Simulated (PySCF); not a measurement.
# Radial density of Cm⁸⁰⁺ (curium, charge +80)

TPSSh, [Ne] 3s2 3p4, high-spin 3P determinant. All numbers are calculated (PySCF 2.14, scalar relativity by spin-free X2C-1e, in an even-tempered Gaussian basis (16 s from 28 bohr⁻², ratio 2.5; 13 p from 37 bohr⁻², ratio 2.5; 4 d from 140 bohr⁻², ratio 2.7; 4 f from 220 bohr⁻², ratio 2.7)).

| r (bohr) | 4πr²ρ (e/bohr) | 4πr²(ρα − ρβ) |
| --- | --- | --- |
| 0.0161 | 116.5 | 4.5249 |
| 0.0270 | 149.0 | 7.6129 |
| 0.0455 | 157.2 | 2.7878 |
| 0.0765 | 65.54 | 3.8740 |
| 0.129 | 59.61 | 18.5390 |
| 0.216 | 9.651 | 3.3804 |
| 0.364 | 0.06625 | 0.0237 |

Densities and radii are taken from the X2C orbitals without a picture-change correction, which distorts them close to the nucleus.

Spin-orbit coupling is strong in this species (close to jj coupling), so the high-spin LS determinant is a model state, not a physical level.
